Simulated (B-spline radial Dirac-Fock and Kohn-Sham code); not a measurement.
## No⁵⁺: M5-N45N45 lines in intermediate coupling

System: nobelium as No⁵⁺, [Rn] 5f11.

Calculated with a radial finite-basis atomic code, using relaxed Dirac-Fock hole states (ΔSCF) with Breit and QED corrections and a finite nucleus. The two-hole levels come from diagonalising the Coulomb interaction among the jj configurations; intensities are independent-particle Coulomb rates. Kinetic energies are from the vacuum level. The model has no electron correlation. Open outer shells are spectators and are not coupled to the holes.

```tsv
kinetic energy (eV)	J	leading jj holes (weight)	leading LS term (weight)
2310.3	0	N4N4 (1.00)	³P0 (0.54)
2324.0	2	N4N4 (1.00)	³F2 (0.63)
2392.5	4	N4N5 (1.00)	¹G4 (0.84)
2393.4	1	N4N5 (1.00)	³P1 (1.00)
2395.8	2	N4N5 (1.00)	³P2 (0.51)
2401.2	3	N4N5 (1.00)	³F3 (1.00)
2457.5	0	N5N5 (1.00)	¹S0 (0.54)
2469.1	2	N5N5 (1.00)	¹D2 (0.48)
2474.0	4	N5N5 (1.00)	³F4 (0.84)
```

The intensity is shared as follows: 2474.0 eV 26.7 %, 2392.5 eV 21.4 %, 2469.1 eV 18.9 %, 2401.2 eV 10.4 %, 2395.8 eV 10.0 %, 2393.4 eV 6.4 %, 2457.5 eV 5.6 %, 2324.0 eV 0.5 %, 2310.3 eV 0.2 %.

The strongest line, by its leading LS label ³F4, lies at 2474.0 eV. The mean weight of the leading component is 1.00 in jj and 0.71 in LS coupling, so jj labels describe these levels better.

Run: 96 s of CPU time on 1 thread of Neoverse-N1 (shared host), peak memory 0.64 GiB.
